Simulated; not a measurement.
Isolated molecules relaxed with PBE0-D4/def2-TZVP; ΔE leaves out vibrations. CBS: MP2 limit from def2 TZ/QZ plus the TZ coupled-cluster correction, frozen cores. This one scheme is used for every species. DFT in def2-TZVPP. Each species was taken in one conformer, which may not be the lowest.

`BBCOC` + NH₃ → `BBN` + dimethyl ether  (ligand exchange at a B–C bond)

```json
{"species": "`BBCOC`", "ωB97M-V energy (Eh)": "-205.84280"}
{"species": "NH₃", "ωB97M-V energy (Eh)": "-56.55141"}
{"species": "`BBN`", "ωB97M-V energy (Eh)": "-107.43301"}
{"species": "`COC`", "ωB97M-V energy (Eh)": "-155.00908"}
```

Problem. Work out ΔE.

Solution. ΔE = (-107.43301) + (-155.00908) − (-205.84280) − (-56.55141) = -0.04788 Eh = -1.30 eV. CCSD(T)/CBS gives -1.30 eV.

Largest T1 diagnostic among the species: 0.013.

In def2-TZVPP, CCSD(T) changes the Hartree–Fock value by +0.05 eV (the triples alone add +0.00 eV) and MP2 changes it by +0.03 eV.

Wall times of runs on species here (4 to 13 atoms): PBE0-D4/def2-TZVPP single point (4 runs), 0.46 to 2.7 s each; PBE0-D4/def2-TZVP vibrational analysis (3 runs), 7.5 to 49 s each. They ran on 2 to 4 threads of AMD EPYC 7R13 or Arm Neoverse V1. The hosts were shared, and the program was a development build.
